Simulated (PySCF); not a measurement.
C5H15PSi.
Bonds: C1–C2, C2–C3, C2–P4, P4–C5, P4–C6, C6–Si7. Hydrogens: H8, H9, H10 on C1; H11 on C2; H12, H13, H14 on C3; H15, H16, H17 on C5; H18, H19 on C6; H20, H21, H22 on Si7.

Method: PySCF, PBE0-D3(BJ)/def2-SVP geometry optimisation, gas phase; density fitting, grid level 1; the optimiser is geomeTRIC in internal coordinates, started from a GFN2-xTB structure with every atom displaced at random (about 0.01 Å).

Step 0: E = -22574.1095 eV
```
atom  x, y, z in Å  |  force x, y, z in eV/Å
C1     -2.4015    0.9164   -0.1034   -0.213   1.115   0.098
C2     -1.3633   -0.1104   -0.4193    0.393  -0.514   0.971
C3     -1.9184   -1.4999   -0.1110    0.576   0.868   0.561
P4      0.2290    0.2092    0.6015   -1.084  -0.057  -0.275
C5      0.6560    1.8526   -0.1001    0.150   0.251   0.981
C6      1.3789   -0.8153   -0.3871    0.753   0.005   0.658
Si7     3.1789   -0.7058    0.2609   -1.027  -0.499  -0.692
H8     -3.3307    0.7101   -0.6388   -0.346  -0.120  -0.124
H9     -2.1057    1.9407   -0.3955    0.027  -0.137   0.010
H10    -2.6334    0.9571    0.9710   -0.040  -0.108   0.104
H11    -1.1001   -0.0540   -1.4729    0.256   0.059  -0.578
H12    -2.1486   -1.5685    0.9601   -0.143  -0.093   0.101
H13    -1.1931   -2.2587   -0.3379    0.552  -0.803  -0.214
H14    -2.8109   -1.6966   -0.6812   -0.720  -0.162  -0.422
H15     0.5680    1.8610   -1.1758    0.011   0.098  -0.798
H16     1.6854    2.0904    0.2034    0.079   0.071  -0.145
H17     0.0197    2.6384    0.3361   -0.027  -0.069  -0.072
H18     1.0500   -1.8531   -0.2929    0.011  -0.363   0.053
H19     1.3162   -0.5465   -1.4362    0.079   0.123  -0.673
H20     3.1579   -0.9525    1.7046    0.130  -0.105   0.529
H21     3.7239    0.6189   -0.0227    0.321   0.580  -0.062
H22     3.9766   -1.7290   -0.4562    0.265  -0.142  -0.011
```

**Question.** Estimate the geometry and energy of step 1. (The exact step hangs on the optimiser's Hessian estimate; all steps are aligned on step 0, rigid shifts and turns removed.)

**Answer.** E = -22574.2676 eV, largest force 0.241 eV/Å
```
atom  x, y, z in Å  |  force x, y, z in eV/Å
C1     -2.4470    0.9522   -0.0862    0.015  -0.129   0.001
C2     -1.3830   -0.0970   -0.3999    0.111   0.127  -0.172
C3     -1.8941   -1.5013   -0.1142   -0.057  -0.155  -0.103
P4      0.1817    0.2360    0.5872    0.017  -0.024   0.005
C5      0.6559    1.8830   -0.1093   -0.049  -0.044  -0.195
C6      1.3817   -0.8309   -0.3546   -0.037  -0.016  -0.149
Si7     3.1711   -0.7390    0.2425   -0.078   0.081   0.077
H8     -3.3772    0.7372   -0.6375    0.015  -0.012   0.006
H9     -2.1278    1.9641   -0.3654    0.018   0.082  -0.018
H10    -2.6918    0.9561    0.9879   -0.005   0.009   0.030
H11    -1.1095   -0.0197   -1.4742   -0.048  -0.016   0.138
H12    -2.1497   -1.6160    0.9505   -0.019  -0.008   0.037
H13    -1.1538   -2.2806   -0.3650   -0.068   0.081   0.010
H14    -2.8052   -1.7136   -0.7048    0.110   0.029   0.078
H15     0.5859    1.9051   -1.2143    0.014   0.010   0.138
H16     1.6884    2.1206    0.1804    0.050   0.010   0.027
H17     0.0086    2.6673    0.3053   -0.021   0.033   0.017
H18     1.0592   -1.8799   -0.2291    0.033   0.033   0.003
H19     1.3338   -0.6037   -1.4393    0.029  -0.052   0.106
H20     3.2290   -1.0095    1.7102    0.013  -0.004   0.017
H21     3.7490    0.6192   -0.0086    0.001  -0.030  -0.002
H22     4.0298   -1.7450   -0.4552   -0.044  -0.005  -0.052
```

The energy changes by -0.1581 eV. The first-order estimate −F·Δx gives -0.3436 eV and the mean of the old and new forces, exact on a quadratic surface, -0.1581 eV. The step makes an angle of 67° with the force vector and moves no atom by more than 0.091 Å.

What follows is the cost of the whole optimisation. Hardware: an Intel Xeon Platinum 8488C with one thread, no GPU, shared host with 192 logical CPUs at a one-minute load of 84. Cost: 2.5 min of wall time, 0.74 GiB resident at most.
